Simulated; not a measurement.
Input for Al2(mu-H)2(Cl)4 (Al2Cl4H2), SMILES [Cl][AlH][Cl].[Cl][AlH][Cl] (of the two monomers; the molecule is their bridged dimer), neutral, multiplicity 1, PBE/def2-SVPD. Geometry: B3LYP-D3(BJ)/def2-SVP. The isomer is the one that the SMILES or the coordinates give; other isomers of the formula were not compared.

Input:
```yaml
crystal:
  periodic: [false, false, false]
  atoms:
    - {symbol: Al, position_ang: [0.00000000, 0.00000001, 1.28207777]}
    - {symbol: Al, position_ang: [0.00000000, -0.00000001, -1.28207777]}
    - {symbol: H, position_ang: [-1.15634249, 0.00000000, 0.00000000]}
    - {symbol: Cl, position_ang: [0.00000000, 1.84932198, 2.25587625]}
    - {symbol: Cl, position_ang: [0.00000000, -1.84932198, 2.25587626]}
    - {symbol: H, position_ang: [1.15634249, 0.00000000, 0.00000000]}
    - {symbol: Cl, position_ang: [0.00000000, 1.84932198, -2.25587626]}
    - {symbol: Cl, position_ang: [0.00000000, -1.84932198, -2.25587625]}
basis:
  gaussian:
    orbitals: def2-SVPD
hamiltonian:
  xc: {name: PBE}
```

Log of the run:

```
WARN dft: RAYON_NUM_THREADS=2 ignored (pool sized by the plan → 2); use --threads N
Functional definition: PBE
integrals: 0.17 GiB planned
1690 factors; their error is unknown
mean field: 0.82 GiB planned
mean field evaluation 1: about -63276.0518 eV, gradient 2.7e1 eV
mean field evaluation 2: about -63275.2752 eV, gradient 3.3e1 eV
mean field evaluation 4: about -63277.9902 eV, gradient 1.6e0 eV
mean field evaluation 8: about -63277.9979 eV, gradient 1.1e-2 eV
mean field -63277.91154257 eV, -2325.4203578803 hartree, gradient 4.2e-5 eV, S^2 0.000000; 0 other end points of the search recorded, 0 dependent functions left out
reference -63277.91160081 eV, -2325.4203600208 hartree; 48, 48 occupied and 124, 124 virtual orbitals, 1690 factors
Total energy: -63277.91160081 eV, -2325.4203600208 hartree
```

The calculation finished and met its thresholds.
